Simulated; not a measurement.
Consider the formal exchange of groups at the Si–Al bond: `C[SiH](N)[AlH2]` + CH₃NH₂ → `C[SiH](N)N` + `[CH3][AlH2]`.

Program: an electronic-structure code. Geometries: PBE0-D4/def2-TZVP. ΔE: electronic, gas phase. CCSD(T)/CBS adds triple-zeta CCSD(T) − MP2 to the extrapolated MP2 energy (def2 sets, frozen cores). This one scheme is used for every species. Functionals use def2-TZVPP. One conformer a species, not always the lowest.

| level | ΔE (kJ/mol) |
| --- | --- |
| r2SCAN-D4 | -163.0 |
| PBE0-D4 | -147.1 |
| B2PLYP | -163.4 |
| MP2/def2-TZVPP | -172.4 |

What does CCSD(T)/CBS give? (Estimate.)

The program gave: -162.8 kJ/mol. The listed levels differ from it by -0.2, 15.7, -0.6, -9.6 kJ/mol.

Largest T1 diagnostic among the species: 0.011.

From PBE to PBE0 (25 % exact exchange), in def2-TZVPP and without D4, ΔE moves by −6.3 kJ/mol.

CCSD(T)/CBS has its own doubt, a few kJ/mol and more with outer-core shells, so smaller differences from it don't rank the levels.

Wall-clock times of runs on species here: CCSD(T)/def2-TZVPP single point (4 runs), 6 s to 1.8 min each. They ran on 2 to 4 threads of Arm Neoverse V1 or Arm Neoverse V2 (where recorded). Some shared hosts; development build.
